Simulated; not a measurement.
Saddle point of CH5FOSSi, singlet (CH₄OSSi ([O][C]([SiH3])[SH]) + HF → CH₄OSSi ([OH][C]([SiH3])[S]) + HF; bonds formed: H1–F7, O5–H6; bonds broken: H1–S2, H6–F7), PBE0-D4/def2-TZVP structure:

```
atom    x (Å)    y (Å)    z (Å)
  H1   1.3952   1.2898  -1.3847
  S2   1.6753   0.0126  -0.5977
  C3   0.0671   0.0444  -0.0610
 Si4  -0.5724  -1.3180   1.1192
  O5  -0.7565   0.9427  -0.3994
  H6  -0.2192   1.6929  -1.1064
  F7   0.6120   2.2262  -1.7637
  H8  -0.9740  -0.6466   2.3779
  H9   0.5152  -2.2945   1.3498
 H10  -1.7428  -1.9496   0.4660
```

Energies are electronic, without zero-point energy. Barriers and step energies count from the start structure reached by relaxing down the imaginary mode; all methods use the PBE0-D4 structures, on which another method's saddle can fall below an end. Computed with an electronic-structure code (basis: def2-TZVPP, with def2-QZVPP for the basis limit); correlated methods freeze the cores. B3LYP uses VWN-RPA correlation. Extrapolation: Hartree–Fock as exp(−7.88 √X), correlation as X^−2.97.

```tsv
method	barrier (kcal/mol)	step energy (kcal/mol)
SPW92	-2.17	-3.22
PBE-D4	5.40	-0.01
BLYP-D4	8.60	1.47
r2SCAN-D4	6.81	0.07
B97M-V	11.96	0.99
PBE0-D4	8.58	-0.41
B3LYP-D4	10.66	0.90
r2SCAN0-D4	9.35	-0.42
BHLYP-D4	14.56	0.81
CAM-B3LYP-D4	?	0.61
wB97X-V	11.43	0.95
wB97M-V	?	-0.20
B2PLYP	?	0.60
PBE-QIDH	10.62	-0.56
RPA on PBE	11.75	0.95
HF	24.65	3.04
MP2	10.97	-0.37
CCSD	15.08	0.99
CCSD(T)	12.62	0.39
```

**Question.** Fill in the withheld barriers. (Judge from chemistry; the value comes from the calculation.)

**Answer.** Computed: B2PLYP 11.32; CAM-B3LYP-D4 10.44; wB97M-V 11.46 kcal/mol. Each is the energy of the saddle less that of the start structure, by the same method.

For comparison, the barrier by CCSD(T) at an estimated basis limit (MP2 extrapolated from triple and quadruple zeta, plus CCSD(T) − MP2 in triple zeta) is 12.61 kcal/mol.

The T1 diagnostic stays at or below 0.019.

Labels in which every atom is bracketed show which atoms are joined, not bond orders.

For scale, one of the runs: CCSD(T)/def2-TZVPP, 247 basis functions, launched by `dft run in.yaml --threads 4 --pin off --events-out ev --progress --plain --max-ram 9574MiB`. Hardware: 4 CPU threads of an Arm Neoverse V1, shared host. Wall time 3.1 min; peak host memory 5.1 GiB.
